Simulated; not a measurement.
Values are calculated unless marked as measured or tabulated.
Ionisation ladder of calcium, from Ca I to Ca XX. Each ion is in the ground configuration listed by NIST, and IE = E(next ion) - E(this ion), with E = 0 for the bare nucleus. Code: a radial shooting solver on a logarithmic mesh with Libxc functionals. Model: scalar-relativistic Kohn-Sham, PBEsol, spin-polarised, spherical densities, finite nucleus; open shells are filled with parallel spins first; Fermi nuclear charge, rms radius 3.4776 fm.

| species | configuration | E (hartree) | IE, Delta-SCF (eV) | -e(HOMO) (eV) | HOMO | IE, NIST (eV) | kind | error (eV) |
|---|---|---|---|---|---|---|---|---|
| Ca I | [Ar] 4s2 | -679.46720 | 6.044 | 3.765 | 4s | 6.113 | exp. | -0.070 |
| Ca II | [Ar] 4s1 | -679.24510 | 11.943 | 9.360 | 4s up | 11.872 | exp. | +0.071 |
| Ca III | [Ar] | -678.80620 | 50.843 | 42.987 | 3p | 50.913 | exp. | -0.070 |
| Ca IV | [Ne] 3s2 3p5 | -676.93776 | 67.136 | 58.865 | 3p down | 67.273 | semi-emp. | -0.138 |
| Ca V | [Ne] 3s2 3p4 | -674.47057 | 84.017 | 75.523 | 3p down | 84.3 | semi-emp. | -0.323 |
| Ca VI | [Ne] 3s2 3p3 | -671.38302 | 107.80 | 98.211 | 3p up | 108.8 | semi-emp. | -1.0 |
| Ca VII | [Ne] 3s2 3p2 | -667.42149 | 127.40 | 117.52 | 3p up | 127.2 | semi-emp. | +0.2 |
| Ca VIII | [Ne] 3s2 3p1 | -662.73977 | 147.33 | 137.36 | 3p up | 147.2 | exp. | +0.1 |
| Ca IX | [Ne] 3s2 | -657.32538 | 188.15 | 178.57 | 3s | 188.5 | semi-emp. | -0.4 |
| Ca X | [Ne] 3s1 | -650.41101 | 211.94 | 202.18 | 3s up | 211.28 | semi-emp. | +0.7 |
| Ca XI | [Ne] | -642.62254 | 592.22 | 559.65 | 2p | 591.6 | semi-emp. | +0.6 |
| Ca XII | [He] 2s2 2p5 | -620.85869 | 658.49 | 625.22 | 2p down | 658 | semi-emp. | +0.3 |
| Ca XIII | [He] 2s2 2p4 | -596.65957 | 725.36 | 692.03 | 2p down | 729 | semi-emp. | -3.2 |
| Ca XIV | [He] 2s2 2p3 | -570.00292 | 820.19 | 783.11 | 2p up | 817 | semi-emp. | +3.0 |
| Ca XV | [He] 2s2 2p2 | -539.86143 | 895.32 | 857.65 | 2p up | 894.0 | semi-emp. | +1.3 |
| Ca XVI | [He] 2s2 2p1 | -506.95920 | 970.68 | 933.18 | 2p up | 973.7 | semi-emp. | -3.0 |
| Ca XVII | [He] 2s2 | -471.28745 | 1082.4 | 1053.6 | 2s | 1086.8 | semi-emp. | -4.4 |
| Ca XVIII | [He] 2s1 | -431.50971 | 1157.9 | 1128.8 | 2s up | 1157.7 | theory | +0.2 |
| Ca XIX | [He] | -388.95826 | 5123.1 | 5001.9 | 1s | 5128.9 | theory | -5.8 |
| Ca XX | 1s1 | -200.68944 | 5461.0 | 5336.5 | 1s up | 5469.9 | theory | -8.8 |

Reference values: NIST Atomic Spectra Database (exp. = measured, semi-emp. = semi-empirical, theory = theoretical value adopted there). Errors are taken from the NIST values before rounding. The ionisation energy per charge of the ion left behind rises most, in proportion, at Ca XIX ([He]), from 64.327 to 269.63 eV. Against the entries that are not theoretical the mean signed error is -0.1 % and the largest -1.1 %. Open shells are spherical and high-spin; term and fine-structure splittings are not resolved.

Time and hardware: 20 timed runs behind this needed 0.03 to 3.5 s of wall time each (median 0.08 s), on one thread (processor not recorded).
